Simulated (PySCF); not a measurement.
**Hs⁶⁸⁺: ionisation energy**

Hs⁶⁸⁺ [Kr] 4d4 (5D) → Hs⁶⁹⁺ [Kr] 4d3 (4F), as a difference of total energies. Computed with PySCF 2.14 in an even-tempered Gaussian basis (17 s from 12 bohr⁻², ratio 2.5; 11 p from 16 bohr⁻², ratio 2.5; 8 d from 16 bohr⁻², ratio 2.5; 4 f from 66 bohr⁻², ratio 2.7; 3 g from 99 bohr⁻², ratio 2.7), with the non-relativistic Hamiltonian (point nucleus). Correlated levels: outer shells: [Ar] 3d10 frozen; virtual orbitals above 40 to 60 times the deepest correlated orbital energy dropped. The calculations carry no spin-orbit coupling.

| method | ionisation energy (eV) |
| --- | --- |
| UHF | 4902.1 |
| LDA | 4903.7 |
| PBE | 4903.3 |
| PBE0 | 4903.5 |
| r2SCAN | 4902.7 |
| B3LYP | 4903.5 |
| PW91 | 4903.6 |
| MP2 (outer shells) | 4901.5 |
| SCS-MP2 (outer shells) | 4901.2 |

Spin-orbit coupling is strong in these open shells (close to jj coupling). The scalar numbers leave it out and a first-order estimate fails, so it can dominate the gap to the real levels.

All relativistic terms are absent from these numbers, so their closeness to the reference says little about the methods.

For comparison: 5020 ± 50 eV (theoretical estimate listed by NIST; NIST Atomic Spectra Database, ionization energies).
